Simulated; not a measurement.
Computed with an electronic-structure code on PBE0-D4/def2-TZVP structures; ΔE is electronic, products minus reactants. CBS: MP2 limit from def2 TZ/QZ plus the TZ coupled-cluster correction, frozen cores. This one scheme is used for every species. Functionals use def2-TZVPP. HSE06 is defined as in plane-wave codes. Each species was taken in one conformer, which may not be the lowest.

Consider the ligand exchange at a B–C bond: `C=C(F)BS` + CH₃OH → `COBS` + `C=CF`.

`C=C(F)BS`:

Z-matrix (Å, degrees):
```
C
C 1 1.330
H 1 1.081 2 119.1
H 1 1.084 2 122.0 3 180.0
F 2 1.352 1 118.3 3 180.0
B 2 1.543 1 124.4 3 0.0
S 6 1.775 2 118.9 1 180.0
H 6 1.190 2 119.7 1 -0.0
H 7 1.343 6 97.2 2 180.0
```

CH₃OH:

Z-matrix (Å, degrees):
```
C
O 1 1.409
H 1 1.097 2 112.4
H 1 1.090 2 107.0 3 -118.5
H 1 1.097 2 112.4 3 123.0
H 2 0.959 1 108.5 3 -61.6
```

`COBS`:

```xyz
9

C    -1.105   -0.233   -1.036
O    -0.139    0.592   -0.420
B     0.634    0.151    0.586
S     1.829    1.314    1.282
H    -1.119   -1.231   -0.591
H    -2.089    0.228   -0.922
H    -0.875   -0.313   -2.100
H     0.543   -0.967    1.011
H     2.321    0.458    2.189
```

`C=CF`:

Z-matrix (Å, degrees):
```
C
C 1 1.316
H 1 1.081 2 119.2
H 1 1.082 2 121.6 3 -180.0
F 2 1.336 1 122.3 3 180.0
H 2 1.084 1 125.7 3 0.0
```

```json
{"level": "HSE06-D4", "ΔE (kJ/mol)": "-96.9"}
{"level": "revPBE", "ΔE (kJ/mol)": "-94.9"}
{"level": "MP2/def2-TZVPP", "ΔE (kJ/mol)": "-102.4"}
{"level": "HF/CBS(def2)", "ΔE (kJ/mol)": "-114.6"}
```

Problem. What does CCSD(T)/CBS give? (An estimate is asked.)

Solution. The program gave: -100.6 kJ/mol. The listed levels differ from it by 3.7, 5.7, -1.8, -14.0 kJ/mol.

Problem. What do rigid-rotor, harmonic-oscillator terms from PBE0-D4/def2-TZVP frequencies (298.15 K, 1 bar) make of the CCSD(T)/CBS value? (Estimate.)

Solution. Computed: ΔZPE = +1.3 kJ/mol, ΔH = -99.7 kJ/mol, ΔS = 4 J/(mol·K), ΔG = -100.8 kJ/mol.

Largest T1 diagnostic among the species: 0.014.

In def2-TZVPP, CCSD(T) changes the Hartree–Fock value by +11.3 kJ/mol (the triples alone add +2.0 kJ/mol) and MP2 changes it by +11.2 kJ/mol. At CCSD(T), def2-SVP lies −15.3 kJ/mol from the extrapolated value and def2-TZVPP −1.7 kJ/mol. Leaving LDA and LC-ωPBE aside and taking each functional with its dispersion term where it has one, the values, not all of them listed here, spread over 15.9 kJ/mol, from CAM-B3LYP-D4 to revPBE-D4. LDA lies −4.3 kJ/mol from PBE without D4.

CCSD(T)/CBS has its own doubt, a few kJ/mol and more with outer-core shells, so smaller differences from it don't rank the levels.

Wall times of runs on species here (6 to 9 atoms): CCSD(T)/def2-SVP single point (4 runs), 0.55 to 6 s each; PBE-D4/def2-TZVPP single point (4 runs), 1.1 to 3.7 s each; HSE06-D4/def2-TZVPP single point (2 runs), 1.1 to 3.7 s each; B3LYP-D4/def2-TZVPP single point (4 runs), 1.4 to 6.5 s each; PBE0-D4/def2-TZVP relaxation (4 runs), 6 to 39 s each; PBE0-D4/def2-TZVP vibrational analysis (4 runs), 29 s to 2.9 min each. They ran on 2 threads of Arm Neoverse V1 (where recorded). Some hosts were shared, so the times are rough. The program was a development build.
